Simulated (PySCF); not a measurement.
**`[H][Pt]([H])(<-[P](F)(F)F)<-[P](F)(F)F`, F6H2P2Pt: shieldings with and without spin–orbit coupling**

Geometry:
```
atom   x (Å)   y (Å)   z (Å)
 Pt1   0.765   0.570   0.026
  H2   2.368   0.539   0.062
  H3   1.130   2.132   0.094
  P4  -1.390   1.214   0.011
  F5  -1.871   2.076   1.240
  F6  -2.604   0.201  -0.046
  F7  -1.838   2.172  -1.159
  P8   0.833  -1.677  -0.041
  F9  -0.436  -2.565  -0.363
 F10   1.307  -2.410   1.273
 F11   1.833  -2.338  -1.066
```

[PySCF integrals, density fitting: GIAO shieldings; PBE0/pcSseg-1 (x2c-TZVPall-2c with s functions decontracted on Pt, pcSseg-1 with s functions decontracted on P), isolated molecule, finite nuclei, PBE0-D3(BJ)/def2-SVP geometry]

Equivalent atoms are averaged.

Isotropic shieldings, SFX2C-1e:
| atoms | σ (ppm) |
| --- | --- |
| Pt1 | 4473 |
| P4/P8 | 174.0 |
| F5/F6/F7/F9/F10/F11 | 191.8 |
| H2/H3 | 31.40 |

(1) What does spin–orbit coupling add to each value?

(2) How much does spin–orbit coupling lower the total energy, and what happens to the HOMO–LUMO gap?

Answers

(1) 
| atoms | place against the nearest atom past Zn | spin change | σ, full (ppm) |
| --- | --- | --- | --- |
| Pt1 | itself | +4381 | 8853 |
| P4/P8 | bonded | -0.3 | 173.7 |
| F5/F6/F7/F9/F10/F11 | 2 bonds away | +1.4 | 193.2 |
| H2/H3 | bonded | +1.87 | 33.27 |

Spin change: spin–orbit X2C less spin-free X2C; at a heavy nucleus it also holds the spin-dependent field terms, which shield all compounds of the element alike (a few ppm at F already). At H2/H3 (bonded): shielded by 1.87 ppm, so its chemical shift falls against a spin-free estimate.

(2) With screened-nuclear spin–orbit coupling the energy falls by 468.2 eV, nearly all of it in the cores of the heavy atoms; the gap goes from 5.86 to 5.69 eV.

Time and hardware: of two timed runs behind this (inputs of 11 atoms), the shorter took 3.9 min of wall time and the longer 16 min, on one thread of Arm Neoverse V1. The hosts were shared with other jobs, which can slow a run.
